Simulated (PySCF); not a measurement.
C₆H₁₀, SMILES C(CCCC)#C. Heavy atoms are numbered as in [CH:1]#[C:2][CH2:3][CH2:4][CH2:5][CH3:6]. Hydrogens are named by the atom that carries them.

Geometry: PBE-D3(BJ)/def2-SVP. Other conformers were not sampled.

Method: PBE/def2-TZVP in PySCF.

Atomic charges (e), one atom of each kind:

```
atom        IAO  meta-Löwdin
--------  -----  -----------
C1 (CH)   -0.27        -0.24
C2        -0.02        -0.03
C3 (CH2)  -0.27        -0.21
C4 (CH2)  -0.25        -0.19
C5 (CH2)  -0.25        -0.19
C6 (CH3)  -0.42        -0.34
H on C1    0.20         0.17
H on C3    0.17         0.14
H on C4    0.14         0.11
H on C5    0.14         0.11
H on C6    0.14         0.11
```

### Question
Give the Mayer and Wiberg (Löwdin basis) orders of the bonds. (Estimate from the structure and the level; the computed values follow.)

### Answer

```json
[
 {"bond": "C1–C2", "Mayer": "2.69", "Wiberg": "2.95"},
 {"bond": "C2–C3", "Mayer": "1.15", "Wiberg": "1.31"},
 {"bond": "C3–C4", "Mayer": "0.98", "Wiberg": "1.19"},
 {"bond": "C4–C5", "Mayer": "1.02", "Wiberg": "1.23"},
 {"bond": "C5–C6", "Mayer": "1.01", "Wiberg": "1.30"}
]
```
